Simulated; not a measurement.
Ge III, 30 electrons, occupied as [Ar] 3d10 4s2.

Method: Dirac Kohn-Sham, PBE, spin-unpolarised, spherical densities, finite nucleus; Fermi nuclear charge, rms radius 4.0742 fm; computed with a radial shooting solver on a logarithmic mesh with Libxc functionals.

Energy parts (eV):
| part | energy |
|---|---|
| total | -57091.628 |
| kinetic | 58302.208 |
| electron-nucleus | -137190.364 |
| Hartree | 23948.845 |
| exchange-correlation | -2152.316 |

Orbitals (lengths in bohr, moments of r in powers of bohr; <r^-3> diverges for s and p1/2; r(90%) holds 90 % of the orbital's charge):
| orbital | occ. | eigenvalue (eV) | <1/r> | <r^-3> | r(90%) |
|---|---|---|---|---|---|
| 1s1/2 | 2 | -10977.98 | 32.38 | - | 0.0840 |
| 2s1/2 | 2 | -1391.215 | 7.150 | - | 0.325 |
| 2p1/2 | 2 | -1239.682 | 7.111 | - | 0.297 |
| 2p3/2 | 4 | -1207.805 | 6.917 | 958.8 | 0.302 |
| 3s1/2 | 2 | -188.3845 | 2.292 | - | 0.934 |
| 3p1/2 | 2 | -138.4206 | 2.165 | - | 0.984 |
| 3p3/2 | 4 | -134.1442 | 2.118 | 129.7 | 1.00 |
| 3d3/2 | 4 | -49.5387 | 1.794 | 14.52 | 1.23 |
| 3d5/2 | 6 | -48.9511 | 1.781 | 14.10 | 1.24 |
| 4s1/2 | 2 | -29.2462 | 0.6753 | - | 2.87 |

The highest occupied level is 4s1/2 at -29.246 eV. For comparison, the ionisation energy in NIST's Atomic Spectra Database is 34.058 eV (measured). In exact Kohn-Sham theory the highest level is minus the ionisation energy, but local and semilocal functionals leave it too shallow, through self-interaction and a potential that decays too fast; potentials with the right tail come closer. Summed over all electrons, <r^2> = 19.63 bohr^2, which gives a Langevin (diamagnetic) susceptibility term of -15.5 x 10^-6 cm^3/mol.

The run behind this took 0.12 s on one thread (processor not recorded).
